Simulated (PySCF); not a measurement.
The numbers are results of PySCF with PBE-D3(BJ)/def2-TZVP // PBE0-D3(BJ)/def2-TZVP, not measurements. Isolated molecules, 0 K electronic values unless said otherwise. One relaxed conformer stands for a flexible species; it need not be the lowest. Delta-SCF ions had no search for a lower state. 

Reference species (SMILES): `C=[SiH]NC` (C–Si–N–C torsion 0°) (neutral, multiplicity 1).

| Item | Value |
|---|---|
| HOMO | -4.57 eV |
| vertical ionisation energy (Delta-SCF) | 7.54 eV |

Changed species: `C=[SiH2]` (X = H; the reference has X = methylamino).

Task: Predict the effect on the HOMO and vertical ionisation energy (Delta-SCF).

Result: the HOMO falls by 1.10 eV, to -5.67 eV; the vertical ionisation energy (Delta-SCF) goes up by 1.37 eV, to 8.91 eV.
